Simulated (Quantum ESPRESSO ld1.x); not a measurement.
All-electron atom: neutral indium in [Kr] 4d10 5s2 5p1 (the NIST ground configuration).

Calculated with ld1.x of Quantum ESPRESSO 7.5: Dirac Kohn-Sham, LDA (Slater exchange, Perdew-Zunger correlation), spin-unpolarised, spherical densities, point nucleus; open shells are shared between the two j in proportion to 2j + 1; speed of light set to 411.108 atomic units (3 times the physical value, a model run).

Energy parts (eV):
total: -156522
kinetic: 157240
electron-nucleus: -373278
Hartree: 63630
exchange-correlation: -4114

Orbitals (lengths in bohr, moments of r in powers of bohr; r(max) is where P^2 peaks; r(90%) holds 90 % of the orbital's charge):
| orbital | occ. | eigenvalue (eV) | r(90%) | r(max) | <1/r> |
|---|---|---|---|---|---|
| 1s1/2 | 2 | -26864.6 | 0.0551 | 0.02043 | 48.78 |
| 2s1/2 | 2 | -3944.19 | 0.206 | 0.1135 | 11.15 |
| 2p1/2 | 2 | -3684.97 | 0.185 | 0.08868 | 11.16 |
| 2p3/2 | 4 | -3663.17 | 0.186 | 0.08916 | 11.08 |
| 3s1/2 | 2 | -745.472 | 0.530 | 0.3270 | 3.990 |
| 3p1/2 | 2 | -639.338 | 0.528 | 0.3133 | 3.913 |
| 3p3/2 | 4 | -635.426 | 0.530 | 0.3144 | 3.894 |
| 3d3/2 | 4 | -439.001 | 0.511 | 0.2581 | 3.750 |
| 3d5/2 | 6 | -438.133 | 0.512 | 0.2585 | 3.744 |
| 4s1/2 | 2 | -111.449 | 1.27 | 0.7929 | 1.575 |
| 4p1/2 | 2 | -76.7430 | 1.37 | 0.8235 | 1.461 |
| 4p3/2 | 4 | -76.0540 | 1.38 | 0.8262 | 1.455 |
| 4d3/2 | 4 | -19.7965 | 1.85 | 0.9255 | 1.147 |
| 4d5/2 | 6 | -19.6989 | 1.85 | 0.9267 | 1.145 |
| 5s1/2 | 2 | -7.9668 | 4.04 | 2.227 | 0.4766 |
| 5p1/2 | 0.333333 | -2.7901 | 5.72 | 2.847 | 0.3490 |
| 5p3/2 | 0.666667 | -2.7574 | 5.75 | 2.862 | 0.3472 |

The highest occupied level is 5p3/2 at -2.757 eV. The density falls to 0.001 e/bohr^3 at r = 4.68 bohr.

Run time: the run behind this took 0.82 s of wall time on one thread of Intel Xeon at 2.6 GHz. The host was shared with other jobs, which can slow a run.
